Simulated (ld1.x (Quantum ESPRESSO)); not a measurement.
PBE PAW dataset for Lr (Z = 103), scalar-relativistic all-electron reference.

```
Element                 : Lr (Z = 103)
Generator               : ld1.x (Quantum ESPRESSO) 7.5
Type                    : PAW
Functional              : PBE
Relativity              : scalar-relativistic
Frozen core             : [Xe] 4f14 5d10 5f14
Valence charge          : 11
Reference configuration : 6s2 6p6 6d1 7s2 7p0
Partial waves           : 6s (bound): rcut 1.60, rcutus 1.75 bohr; 7s (bound): rcut 1.60, rcutus 1.75 bohr; 6p (bound): rcut 2.00, rcutus 2.20 bohr; 7p (bound, empty): rcut 2.00, rcutus 2.20 bohr; 6d (bound): rcut 2.90, rcutus 3.35 bohr; 6d channel at 4.45 Ry: rcut 2.90, rcutus 3.35 bohr
Local potential         : all-electron potential smoothed inside 2.80 bohr (lloc = -2)
Core correction         : Bessel-smoothed model core, default radius (core density twice the valence density)
Augmentation charge     : BESSEL, radius 1.50 bohr
```

- Cutoffs needed: 21 Ry and 35 Ry (the cutoffs (Ry, on a coarse ladder) from which the occupation-weighted sum of valence levels, in a spherical-Bessel basis at the reference potential, stays within 10 and 1 mRy of its value at 400 Ry)
- Ghost test: no extra level below or beside the all-electron valence levels (s, p, d, f tested) (spherical-Bessel basis up to 400 Ry, 20 bohr box)
- Largest excitation error: -222 meV (all-electron minus pseudo) for 6s2 6p6 6d0 7s0 7p0, out of 7 test configurations
- Lowest eigenvalue of the overlap operator: 0.12 (p channel)

The run behind this needed 3 s of wall time on one thread (processor not recorded).
